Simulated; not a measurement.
Neutral radon inside a hard spherical wall (all orbitals vanish at R), configuration held at [Rn] and not refilled when levels cross. All-electron calculation, scalar-relativistic Kohn-Sham, LDA (Slater exchange, VWN5 correlation), spin-polarised, spherical densities, finite nucleus; Fermi nuclear charge, rms radius 5.6915 fm. Program: a radial shooting solver on a logarithmic mesh with Libxc functionals. Eigenvalues in eV for spin up, with the zero of energy where the potential of the charges vanishes at infinity; a dash marks a level that is unbound or too diffuse for the functional's potential to be trusted. A positive occupied level is held by the wall or, in an anion where self-interaction has pushed it up, behind a barrier. The pressure on the wall is -dE/dV.

| R (bohr) | E (hartree) | kinetic (hartree) | e(5p) | e(5d) | e(6s) | e(6p) | e(7s, empty) | e(6d, empty) | pressure (GPa) |
|---|---|---|---|---|---|---|---|---|---|
| free | -23535.2235 | 26959.916 | -127.88 | -46.411 | -22.142 | -7.894 | -0.741 | - | 0 |
| 20 | -23535.2235 | 26959.916 | -127.88 | -46.411 | -22.142 | -7.894 | -0.739 | 0.854 | < 0.0001 |
| 15 | -23535.2235 | 26959.916 | -127.88 | -46.411 | -22.142 | -7.894 | -0.714 | 1.151 | < 0.0001 |
| 12 | -23535.2235 | 26959.916 | -127.88 | -46.410 | -22.141 | -7.894 | -0.620 | 1.448 | < 0.0001 |
| 10 | -23535.2234 | 26959.917 | -127.87 | -46.405 | -22.137 | -7.890 | -0.391 | 1.809 | 0.00213 |
| 8 | -23535.2222 | 26959.930 | -127.81 | -46.338 | -22.078 | -7.835 | 0.395 | 2.578 | 0.0692 |
| 7 | -23535.2178 | 26959.969 | -127.63 | -46.163 | -21.926 | -7.690 | 1.449 | 3.378 | 0.407 |
| 5 | -23535.1069 | 26960.697 | -125.41 | -44.005 | -20.144 | -5.801 | 9.366 | 8.269 | 16.7 |
| 3.5 | -23533.9428 | 26966.405 | -115.84 | -34.918 | -12.180 | 4.249 | 41.812 | 26.232 | 415 |
| 3 | -23532.1390 | 26974.184 | -107.41 | -27.090 | -3.831 | 15.411 | 74.082 | 43.983 | 1470 |
| 2 | -23510.7465 | 27055.508 | -59.738 | 19.726 | 68.510 | 108.51 | 293.72 | 169.12 | 34200 |

Timing: 11 timed runs behind this took 0.34 to 0.4 s of wall time each (median 0.37 s), on one thread (processor not recorded).
